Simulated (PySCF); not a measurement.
Below is a simulated gas-phase C 1s photoelectron spectrum of benzylamine (`NCc1ccccc1`).

Every computed line was given a Gaussian of 0.6 eV full width at half maximum and an area set by the number of equivalent atoms; the highest printed point is 100. Level of theory: delta-SCF UKS SCAN, pcX-2 on the ionised atom, pcseg-1 elsewhere, spin-free X2C (PySCF 2.14.0).

binding energy (eV), intensity and a bar:
```
    289.3          0 
    289.4          1 
    289.5          4 #
    289.6         10 ###
    289.7         21 ######
    289.8         39 ############
    289.9         62 ##################
    290.0         84 #########################
    290.1         99 ##############################
    290.2        100 ##############################
    290.3         87 ##########################
    290.4         66 ####################
    290.5         43 #############
    290.6         24 #######
    290.7         12 ####
    290.8          6 ##
    290.9          4 #
    291.0          6 ##
    291.1          9 ###
    291.2         13 ####
    291.3         16 #####
    291.4         17 #####
    291.5         16 #####
    291.6         12 ####
    291.7          8 ##
    291.8          5 #
    291.9          2 #
    292.0          1 
    292.1          0 
    292.2          0
```

Q: Count the maxima, the lines and the sites behind this envelope.

A: The curve has 2 maxima (at 290.2 and 291.4 eV). Under it lie 5 lines from 5 inequivalent carbon sites. At this width some lines have no maximum of their own.

Q: Decompose the envelope and assign each component. Numbering: `[NH2:1][CH2:2][c:3]1[cH:4][cH:5][cH:6][cH:7][cH:8]1`.

A: 
| position (eV) | relative area | line | atoms | environment |
| --- | --- | --- | --- | --- |
| 290.11 | 2 | C 1s | C4/C8 | aromatic CH carbon |
| 290.12 | 1 | C 1s | C6 | aromatic CH carbon |
| 290.17 | 1 | C 1s | C3 | substituted aromatic carbon |
| 290.22 | 2 | C 1s | C5/C7 | aromatic CH carbon |
| 291.39 | 1 | C 1s | C2 | sp3 carbon bound to nitrogen |

Q: What are the centre and the root-mean-square width of the whole band?

A: The area-weighted mean of the lines is 290.33 eV. Their own spread about it is 0.43 eV (rms) and each Gaussian has σ = 0.6/2.355 = 0.25 eV; the variances add, which gives 0.50 eV.

The listed C 1s values span 1.28 eV, from C4/C8 (bonded to 2 C (aromatic in the SMILES) and H) to C2 (bonded to N, C and 2 H). The widest gap between neighbouring values is 1.17 eV, between 290.22 and 291.39 eV. Summing the Pauling electronegativity differences to the bonded atoms, each weighted by its formal bond order, gives -0.35 for the lowest site and -0.21 for the highest; the largest sum, 0.00, belongs to C3, 1.22 eV below the top. The values 290.11 and 290.12 eV; the values 290.17 and 290.22 eV lie too close for their order to be trusted.

Shake-up satellites, vibrational structure and lifetime widths aren't simulated. Atoms equivalent by their bonding share one computed value, that of the first of them. The unrestricted hole states depart most from a pure doublet (⟨S²⟩ = 0.75; over 0.85 named) for C 1s of C3 (0.86), which makes this value less certain. Geometry: PBE0-D3(BJ)/def2-SVP, one conformer, isolated molecule.

Shape of the structure used: `[NH2:1][CH2:2][c:3]1[cH:4][cH:5][cH:6][cH:7][cH:8]1`: N1–C2–C3–C4 -88°, H–N1–C2–C3 58°, H–N1–C2–C3 -57°.

Time and hardware: the PySCF run behind this (17 atoms in its input) needed 56 s on one thread (processor not recorded).
